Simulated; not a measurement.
# Which isomer of BH6NSeSi gives these data?

These gas-phase data were calculated for one isomer of BH6NSeSi at B3LYP-D3(BJ)/def2-SVP (harmonic, unscaled wavenumbers; equilibrium rotational constants with average atomic masses):

```
rotational constants            : 28.43, 0.9337, 0.9136 GHz
all wavenumbers above 1500 cm⁻¹ : 3559, 2621, 2385, 2268, 2223, 2216
```

Candidates:

(1) `NB[Se][SiH3]`, a singlet
(2) `[SiH3]NB[SeH]`, a singlet

Task: Which structure fits?

Result: Candidate (2). 1 mode lies between 3250 and 3800 cm⁻¹, one for each N–H bond, while (1) has 2.

The same quantities for all candidates:

```
     rotational constants (GHz)               wavenumbers above 1500 cm⁻¹  E above the lowest, B3LYP-D3(BJ)/def2-SVP (kcal/mol)
(1)         7.112, 1.956, 1.562  3683, 3585, 2614, 2237, 2226, 2220, 1594                                                   0.0
(2)       28.43, 0.9337, 0.9136        3559, 2621, 2385, 2268, 2223, 2216                                                   4.0
```

Each candidate is one conformer. Programs: an electronic-structure code.

Time and hardware: 4 timed runs behind this (inputs of 10 atoms) took 35 s to 2.2 min of wall time each, on 2 threads of Intel Xeon at 2.7 GHz. Launch command: `dft run input.yaml --threads 2 --pin off --max-ram 4350MiB --events-out events.jsonl --progress --plain --runs-dir runs`. The hosts were shared with other jobs. The program was a development build.
